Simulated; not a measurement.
Isolated molecules relaxed with PBE0-D4/def2-TZVP; ΔE leaves out vibrations. CCSD(T)/CBS is the MP2 limit (def2-TZVPP, def2-QZVPP) plus CCSD(T) − MP2 in def2-TZVPP, frozen cores. This one scheme is used for every species. DFT in def2-TZVPP. B3LYP here is the variant with VWN-RPA as its local correlation; programs differ in this. Each species was taken in one conformer, which may not be the lowest.

`CB[SiH2][SiH2]Cl` + H₂ → `[SiH3][SiH2]Cl` + `BC`  (hydrogenolysis of the Si–B bond)

```tsv
level	ΔE (kJ/mol)	difference from CCSD(T)/CBS
PBE-D4	-9.6	15.2
r2SCAN-D4	-17.7	7.1
PBE0-D4	-17.6	7.2
B3LYP-D4	-24.7	0.1
ωB97X-V	-28.3	-3.5
ωB97M-V	-28.1	-3.3
B2PLYP	-34.6	-9.8
PBE	-18.5	6.3
r2SCAN	-20.5	4.3
PBE0	-25.8	-1.0
B3LYP	-38.6	-13.8
HF/def2-TZVPP	-63.9	-39.1
MP2/def2-TZVPP	-25.8	-1.0
SCS-MP2/def2-TZVPP	-34.4	-9.6
CCSD/def2-TZVPP	-33.7	-8.9
CCSD(T)/def2-TZVPP	-27.0	-2.2
HF/def2-QZVPP	-64.7	-39.9
MP2/def2-QZVPP	-24.8	0.0
SCS-MP2/def2-QZVPP	-33.4	-8.6
HF/CBS(def2)	-64.8	-40.0
MP2/CBS(def2)	-23.6	1.2
CCSD/CBS(def2)	-31.5	-6.7
CCSD(T)/CBS	-24.8	0
```

Largest T1 diagnostic among the species: 0.012.

From PBE to PBE0 (25 % exact exchange), in def2-TZVPP and without D4, ΔE moves by −7.3 kJ/mol. The D4 term adds +13.9 kJ/mol with B3LYP and +8.2 kJ/mol with PBE0; it sums over pairs of atoms, weighted by their polarisabilities, and B3LYP, whose exchange is more repulsive, gets the larger term.

CCSD(T)/CBS has its own doubt, a few kJ/mol and more with outer-core shells, so smaller differences from it don't rank the levels.

Wall times of runs on species here (2 to 13 atoms): PBE0-D4/def2-TZVPP single point (4 runs), 0.05 to 4.7 s each on 2 to 4 threads; B97M-V/def2-TZVPP single point (3 runs), 0.15 to 7.5 s each on 2 threads; wB97M-V/def2-TZVPP single point (4 runs), 0.15 to 17 s each on 2 to 4 threads; PBE0-D4/def2-TZVP vibrational analysis (3 runs), 0.15 to 69 s each on 2 threads. The processor was Arm Neoverse V1 (where recorded). Some hosts were shared with other jobs. The program was a development build.
